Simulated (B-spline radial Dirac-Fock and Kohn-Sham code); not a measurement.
**Binding energies of Np⁷⁷⁺**

System: Np⁷⁷⁺ in the configuration [Ne] 3s2 3p4; nuclear rms radius 5.7436 fm (A = 237).

Input file task.json (cfg lists n, l and occupation; rrms is the nuclear radius in fm):

```json
{"items": [{
  "Z": 93,
  "q": 77,
  "cfg": [[1, 0, 2], [2, 0, 2], [2, 1, 6], [3, 0, 2], [3, 1, 4]],
  "A": 237,
  "rrms": 5.7436,
  "do": ["binding"]
}]}
```

Launch: `python xray_run.py task.json out`

Method: Dirac-Fock (average of configuration) total-energy differences with a finite nucleus, the Breit interaction including its frequency dependence, and self-energy and vacuum-polarisation corrections. Computed with a radial atomic solver. Electron correlation is not included. Energies are counted from the vacuum level. Not every subshell is listed.

All terms are in eV, carry their sign (relaxation lowers the binding energy) and add up to the binding energy; ⟨r⟩ is the mean radius of the orbital in the initial state.

| subshell | −ε (Koopmans) | relaxation | Gaunt | retardation | self-energy | vacuum polarisation | binding energy | ⟨r⟩ (bohr) |
| --- | --- | --- | --- | --- | --- | --- | --- | --- |
| 1s | 126659.7 | -38.15 | -545.74 | 51.24 | -357.49 | 90.65 | 125860.3 | 0.013 |
| 2s | 29435.9 | -7.69 | -65.87 | 4.81 | -60.30 | 14.71 | 29321.5 | 0.055 |
| 2p1/2 | 28679.1 | -10.69 | -107.75 | 8.49 | -6.05 | 1.84 | 28564.9 | 0.045 |
| 3s | 11704.6 | -0.88 | -16.82 | 1.77 | -16.24 | 3.93 | 11676.4 | 0.136 |
| 3p | 10687.4 | -0.93 | -20.36 | 4.07 | -2.19 | 0.13 | 10668.1 | 0.142 |

For the deepest level, K (1s), the Breit terms make up -0.393 % of the binding energy, QED -0.212 % and orbital relaxation -0.030 %.

Going to the tabulated ground configuration of the next ion removes an electron from M2,3 (3p), computed at 10668.1 eV. NIST lists 10300 ± 120 eV as the ionisation energy of this species (theoretical), -368.14 eV from the computed value. Where a p, d or f shell is open in either ion the computed value averages over both j values and all terms, while the table refers to the lowest levels; that difference holds spin-orbit splitting (largest in heavy or highly charged ions), term energies where several electrons share open shells, and correlation, and it can reach 10 % or more.
